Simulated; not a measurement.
A nudged elastic band was laid between two geometries of FH3OSi + H3P (10 atoms, charge 0, multiplicity 1).

Level of theory: RKS PBE0-D4/6-31G* in the program.

```json
{
 "movable images": "7",
 "climbing image": "yes",
 "spring": "5.0 eV/Å²",
 "optimiser": "quadratic models (default)",
 "start path": "through a guess of the saddle point",
 "force threshold": "0.05 eV/Å",
 "iteration limit": "58",
 "end points": "relaxed"
}
```

Image 0:

```xyz
10
Properties=species:S:1:pos:R:3
Si -0.250 0.427 -0.134
H -0.084 0.707 1.318
F 1.234 0.356 -0.752
H -1.012 1.478 -0.841
O -1.068 -0.975 -0.394
H -0.758 -1.748 0.092
P 1.796 -2.857 1.377
H 0.740 -3.503 0.670
H 2.038 -1.912 0.344
H 0.917 -1.991 2.089
```

Image 8:

```xyz
10
Properties=species:S:1:pos:R:3
Si 0.279 -0.406 -0.430
H -0.080 -0.038 2.991
F 1.071 0.236 -1.677
H -0.159 0.680 0.474
O -1.117 -1.119 -0.942
H -1.032 -1.921 -1.471
P 1.759 -1.772 0.573
H 0.770 -2.536 1.253
H 1.851 -2.674 -0.526
H 0.211 -0.467 3.525
```

Q: Which bonds break or form, and what moves?

A: Bonds broken: Si1–H2, P7–H10. Bonds formed: Si1–P7, H2–H10. FH3OSi + H3P becomes FH4OPSi + H2.

Q: Give the energies along the band, and the barrier.

A: It converged. The highest image is number 4 of 0 to 8, 65.3 kcal/mol above the first end and 65.3 kcal/mol above the last; the last end lies 0.1 kcal/mol above the first. Neighbouring images differ by up to 2.1 eV, so the band resolves the path poorly. A vibrational analysis at the climbing image gives one clearly imaginary mode, 1313i cm⁻¹: a first-order saddle point. The orbitals stay closed-shell, which can raise the energy where a bond breaks towards radicals; this wasn't checked here.

```
image  path coordinate (Å)  energy (kcal/mol)  Si1–H2 (Å)  P7–H10 (Å)  Si1–P7 (Å)
    0                 0.00                0.0        1.49        1.42        4.15
    1                 0.79                0.1        1.49        1.42        4.10
    2                 1.58                1.8        1.49        1.42        3.75
    3                 2.37               18.0        1.51        1.47        3.18
    4                 3.15               65.3        1.70        1.88        2.69
    5                 4.00               30.1        2.24        2.21        2.35
    6                 4.86                8.0        2.77        2.50        2.28
    7                 5.71                1.0        3.25        2.91        2.26
    8                 6.56                0.1        3.46        3.58        2.25
```

Q: What is the geometry of the highest image?

A: 
```xyz
10
Properties=species:S:1:pos:R:3:forces:R:3
Si 0.035 -0.138 0.081 -0.02 -0.01 0.00
H 0.037 0.214 1.749 0.00 0.01 0.02
F 1.413 0.298 -0.612 0.02 0.00 0.00
H -0.773 1.096 -0.020 0.00 0.00 0.00
O -1.026 -1.222 -0.534 0.02 0.00 0.02
H -0.719 -2.139 -0.527 -0.01 -0.01 -0.02
P 1.554 -2.106 1.113 0.00 0.00 -0.02
H 0.539 -3.105 1.145 0.00 0.01 0.00
H 1.922 -2.335 -0.238 0.00 0.00 0.01
H 0.573 -0.581 1.612 0.00 0.01 -0.01
```

Run time: 8.4 min on 1 thread of Arm Neoverse V1, with other jobs on the host, peak memory 0.16 GiB.
